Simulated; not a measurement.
Reactions of CH6AlBO, SMILES `OC[BH][AlH2]`.

Gas-phase electronic energies from the program, PBE0-D4/def2-TZVP geometries. CCSD(T)/CBS adds triple-zeta CCSD(T) − MP2 to the extrapolated MP2 energy (def2 sets, frozen cores). This one scheme is used for every species. For Ge outer-core shells are correlated without core-valence functions, which leaves a few kJ/mol of doubt a bond. Scalar relativity is left out up to krypton. Each species was taken in one conformer, which may not be the lowest. Close contacts that the SMILES don't draw, and that count in the energies: H···Al 2.01 Å in `[AlH2][SiH2][SiH2][SiH3]`; O···B 1.68 Å in `BCO`.

(1) Order these by ΔE at CCSD(T)/CBS, lowest first. (Best estimate.)
A. `OC[BH][AlH2]` + `[SiH3]N[SiH3]` → `[AlH2][N]([SiH3])[SiH3]` + `BCO`
B. `OC[BH][AlH2]` + trisilane → `[AlH2][SiH2][SiH2][SiH3]` + `BCO`
C. `OC[BH][AlH2]` + ethylmethylamine → `CC[N](C)[AlH2]` + `BCO`
D. `OC[BH][AlH2]` + GeH₄ → `[AlH2][BH][GeH3]` + CH₃OH
E. `OC[BH][AlH2]` + `N[SiH2]F` → `OCN[SiH2]F` + `[BH2][AlH2]`

Largest T1 diagnostic: 0.014, for `[AlH2][SiH2][SiH2][SiH3]`.

## Answers

(1) A (-142.1 kJ/mol), C (-126.2 kJ/mol), B (-56.0 kJ/mol), D (-5.1 kJ/mol), E (+41.6 kJ/mol).

Wall-clock times of runs on species here (5 to 15 atoms): PBE0-D4/def2-TZVP relaxation (14 runs), 2.5 s to 1.7 min each; PBE0-D4/def2-TZVP vibrational analysis (14 runs), 16 s to 4.8 min each. They ran on 2 to 4 threads of various Arm Neoverse and Intel Xeon processors (where recorded). Some hosts were shared, and the program was a development build.
